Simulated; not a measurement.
Someone proposes this structure and relaxes it. ZrHCl3, start shape: square planar, trans Cl/Cl, Cl/H.

```xyz
5

Zr     0.1437     0.0000     0.0000
H      2.2287     0.0000     0.0000
Cl     0.1437     2.8036     0.0000
Cl    -2.6599     0.0000     0.0000
Cl     0.1437    -2.8036     0.0000
```
Charge 0, spin multiplicity 1.

Problem. Describe the outcome of relaxing it with PBE-D3(BJ)/def2-TZVP with def2 ECPs, restricted as run.

Solution. After 7 energy evaluations the energy has fallen by 260.5 kJ/mol and the intended bonds are there, in a shape that is four-coordinate with largest angles of 180° and 165°, trans Cl/Cl, Cl/H. The end point (C2v): saddle of order 2, 694i, 73i cm⁻¹. The lowest imaginary mode moves mainly H2. The symmetry of the start probably held the run here.
Displaced along the imaginary mode, the structure relaxes by a further 216.2 kJ/mol and now the bonds are those of the previous point, in a shape that is tetrahedral (now against before: Cl–Zr 2.33 against 2.36/2.41 Å; H–Zr 1.84 against 1.88 Å; sorted bond angles differing by up to 75°). The end point (C3v): minimum.

Final geometry:
```xyz
5

Zr    -0.0028     0.0000     0.0352
H      1.0954     0.0000     1.5089
Cl     0.5365     1.9469    -1.1206
Cl    -2.1657     0.0000     0.8950
Cl     0.5365    -1.9469    -1.1206
```

Bonds are judged by distance (1.2 times the sum of covalent radii, 1.32 for bridging hydrogen, 1.5 where pieces are held stiffly; atoms across a flat four-ring of two O, N, S or halogen bridges, and doubly bridged s-block atoms, are not joined).
